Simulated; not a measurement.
Fm+, configuration [Rn] 5f12 7s1. All-electron calculation, Dirac Kohn-Sham, exchange-only PBE, spin-unpolarised, spherical densities, point nucleus; open shells fill j = l - 1/2 first. Program: a radial shooting solver on a logarithmic mesh with Libxc functionals.

Normalised radial functions P(r) = r R(r) (large component), r in bohr:

```
   r/bohr * 6p1/2, o 5f5/2, + 7p1/2 (the largest magnitude, 1.01, reaches the edge; | marks zero, & curves that meet)
0.0006945                             &
0.0009641                             &
 0.001338                             &*
 0.001843                             &*
 0.002559                             &*
 0.003552                             &*
 0.004931                             o+*
 0.006845                             o+ *
 0.009502                             o+  *
  0.01319                             o+   *
  0.01816                             o+   *
  0.02522                             o+   *
    0.035                             o+ *
  0.04859                            *+o
  0.06746                       *    +|  o
  0.09364                      *    + |     o
     0.13                            *+          o
    0.179                             | +     *     o
   0.2485                             | +     *    o
    0.345                        *   +|  o
   0.4789               *o        +   |
   0.6648    o                      * +
   0.9229  o                          |    +             *
    1.281         o                   |    +                     *
    1.764                 o          +|                  *
    2.449                    +  o     |       *
      3.4               +           o | *
     4.72                +           o*
    6.552                     +       &
    9.095                          +  &
    12.63                             &
```

6p1/2: eigenvalue -41.978 eV, 4 radial nodes at r = 0.0451, 0.135, 0.311, 0.689 bohr, <r> = 1.40 bohr, 90 % of the charge inside 2.03 bohr. 5f5/2: eigenvalue -11.460 eV, 1 radial node at r = 0.367 bohr, <r> = 1.10 bohr, 90 % of the charge inside 1.79 bohr. 7p1/2 (empty): eigenvalue -5.680 eV, 5 radial nodes at r = 0.0451, 0.134, 0.309, 0.676, 1.71 bohr, <r> = 4.55 bohr, 90 % of the charge inside 6.70 bohr.

Timing: the run behind this took 0.24 s of wall time on one thread (processor not recorded).
